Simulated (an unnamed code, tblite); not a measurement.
Removing an electron: SiH(NMeEt)3 (C9H25N3Si). The state is a singlet with charge 0. Geometry: PBE-D4/def2-SVP. The unnamed code, gas phase; energy differences of separate SCF runs; the oxidised species was run as a doublet alone.

```xyz
38

Si   -0.1380   -0.0828   -0.2010
H    -0.9174   -0.5993   -1.3871
N    -1.0934   -0.3538    1.2374
C    -0.5364   -0.7906    2.5007
C    -2.5202   -0.0607    1.2226
C    -3.4222   -1.2976    1.3258
H    -0.6508   -0.0212    3.3046
H    -1.0057   -1.7289    2.8798
H     0.5460   -0.9941    2.3788
H    -2.7706    0.6541    2.0474
H    -2.7543    0.4833    0.2799
H    -4.4935   -1.0100    1.3072
H    -3.2328   -1.9902    0.4793
H    -3.2467   -1.8577    2.2679
N     0.1669    1.6240   -0.4246
C     0.0151    2.6164    0.6185
C     0.6388    2.1054   -1.7161
C    -0.3877    2.9352   -2.4980
H     0.9810    3.1249    0.8620
H    -0.7161    3.4169    0.3549
H    -0.3532    2.1301    1.5435
H     1.5755    2.7029   -1.5789
H     0.9382    1.2245   -2.3274
H     0.0292    3.2681   -3.4708
H    -1.3018    2.3382   -2.6974
H    -0.6921    3.8451   -1.9403
N     1.3730   -0.9564   -0.1093
C     2.6448   -0.3405    0.2068
C     1.3793   -2.4014   -0.2946
C     2.0566   -2.8718   -1.5882
H     3.0795   -0.7324    1.1600
H     3.4122   -0.4953   -0.5881
H     2.5091    0.7532    0.3214
H     1.8680   -2.8944    0.5838
H     0.3249   -2.7583   -0.2839
H     2.0270   -3.9776   -1.6722
H     1.5457   -2.4418   -2.4748
H     3.1226   -2.5656   -1.6297
```

The xTB rows come from tblite.

```
           level  −HOMO (eV)  vertical IE (eV)  −LUMO (eV)  HOMO–LUMO gap (eV)
        GFN1-xTB        9.87             12.22        3.80                6.07
PBE0-D4/def2-SVP        5.77              7.28       -1.39                7.15
```

Question: Estimate the rows for GFN2-xTB, PBE-D4/def2-SVP.

Answer: 
```csv
level,−HOMO (eV),vertical IE (eV),−LUMO (eV),HOMO–LUMO gap (eV)
GFN2-xTB,9.11,11.53,3.43,5.68
PBE-D4/def2-SVP,4.46,6.78,-0.54,5.00
```

Relaxing the oxidised species (PBE-D4/def2-SVP) changes its energy by -0.21 eV at PBE-D4/def2-SVP, so the adiabatic ionisation energy to this nearest minimum is 6.57 eV. At PBE0-D4/def2-SVP it is 7.04 eV.    Raw xTB energy differences between charge states are shifted by several eV; the methods need an empirical correction for them.

Wall times with 38 atoms in the input: PBE-D4/def2-SVP single point in the unnamed code (3 runs), 13 to 26 s each on 4 threads; PBE0-D4/def2-SVP single point in the unnamed code (2 runs), 26 s to 1.7 min each on 4 threads. They ran on Arm Neoverse N1. The times give a sense of scale, and aren't a controlled comparison. The hosts were shared, and the unnamed code was a development build.
